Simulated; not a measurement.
Computed with an electronic-structure code on PBE0-D4/def2-TZVP structures; ΔE is electronic, products minus reactants. CCSD(T)/CBS is the MP2 limit (def2-TZVPP, def2-QZVPP) plus CCSD(T) − MP2 in def2-TZVPP, frozen cores. This one scheme is used for every species. Functionals use def2-TZVPP. B3LYP here is the variant with VWN-RPA as its local correlation; programs differ in this. One conformer a species, not always the lowest.

Consider the formal exchange of groups at the Si–C bond: `NC[SiH2]P` + `C#CC` → `C#C[SiH2]P` + `CCN`.

`NC[SiH2]P`:

```xyz
12

N    -0.518    1.823   -0.132
C     0.296    0.850   -0.847
Si    0.812   -0.551    0.302
P    -1.064   -1.479    1.158
H    -0.823    2.569   -0.744
H    -1.348    1.393    0.257
H    -0.172    0.419   -1.748
H     1.218    1.335   -1.184
H     1.601   -0.027    1.448
H     1.639   -1.533   -0.453
H    -1.277   -2.334    0.043
H    -0.364   -2.464    1.901
```

`C#CC`:

```xyz
7

C     0.520   -1.613    0.137
C     0.153   -0.475    0.040
C    -0.291    0.900   -0.076
H     0.846   -2.622    0.222
H     0.497    1.591    0.234
H    -0.560    1.136   -1.108
H    -1.166    1.081    0.552
```

`C#C[SiH2]P`:

```xyz
9

C     1.483   -0.038    2.064
C     0.569    0.042    1.280
Si   -0.777    0.152    0.056
P     0.160    0.424   -1.975
H     2.287   -0.106    2.761
H    -1.607    1.347    0.351
H    -1.618   -1.066    0.167
H     0.571   -0.934   -2.054
H    -1.067    0.178   -2.651
```

`CCN`:

Z-matrix (Å, degrees):
```
C
C 1 1.521
H 1 1.094 2 110.9
H 1 1.094 2 111.5 3 120.1
H 1 1.094 2 110.9 3 -119.7
N 2 1.454 1 115.8 3 59.8
H 2 1.095 1 109.6 3 -178.0
H 2 1.095 1 109.6 3 -62.3
H 6 1.013 2 110.3 1 -58.7
H 6 1.013 2 110.3 1 58.7
```

| level | ΔE (kJ/mol) | difference from CCSD(T)/CBS |
| --- | --- | --- |
| PBE-D4 | -24.4 | 10.2 |
| r2SCAN-D4 | -29.9 | 4.7 |
| PBE0-D4 | -25.0 | 9.6 |
| B3LYP-D4 | -28.9 | 5.7 |
| ωB97X-V | -28.7 | 5.9 |
| ωB97M-V | -29.0 | 5.6 |
| B2PLYP | -34.3 | 0.3 |
| PBE | -26.2 | 8.4 |
| r2SCAN | -30.5 | 4.1 |
| PBE0 | -26.7 | 7.9 |
| B3LYP | -31.8 | 2.8 |
| HF/def2-TZVPP | -38.5 | -3.9 |
| MP2/def2-TZVPP | -35.8 | -1.2 |
| SCS-MP2/def2-TZVPP | -38.4 | -3.8 |
| CCSD/def2-TZVPP | -35.4 | -0.8 |
| CCSD(T)/def2-TZVPP | -35.7 | -1.1 |
| HF/def2-QZVPP | -38.5 | -3.9 |
| MP2/def2-QZVPP | -35.2 | -0.6 |
| SCS-MP2/def2-QZVPP | -37.7 | -3.1 |
| HF/CBS(def2) | -38.5 | -3.9 |
| MP2/CBS(def2) | -34.7 | -0.1 |
| CCSD/CBS(def2) | -34.3 | 0.3 |
| CCSD(T)/CBS | -34.6 | 0 |

Largest T1 diagnostic among the species: 0.014.

CCSD(T)/CBS has its own doubt, a few kJ/mol and more with outer-core shells, so smaller differences from it don't rank the levels.

Wall-clock times of runs on species here (7 to 12 atoms): PBE-D4/def2-TZVPP single point (4 runs), 0.7 to 3.5 s each; B3LYP-D4/def2-TZVPP single point (4 runs), 0.95 to 6.5 s each; B97M-V/def2-TZVPP single point (3 runs), 2.2 to 15 s each; wB97M-V/def2-TZVPP single point (4 runs), 2.6 to 15 s each; MP2/def2-QZVPP single point (3 runs), 8.5 to 26 s each; CCSD(T)/def2-TZVPP single point (4 runs), 7 to 88 s each. They ran on 2 to 4 threads of Arm Neoverse V1 or Arm Neoverse V2 (where recorded). Some hosts were shared with other jobs. The program was a development build.
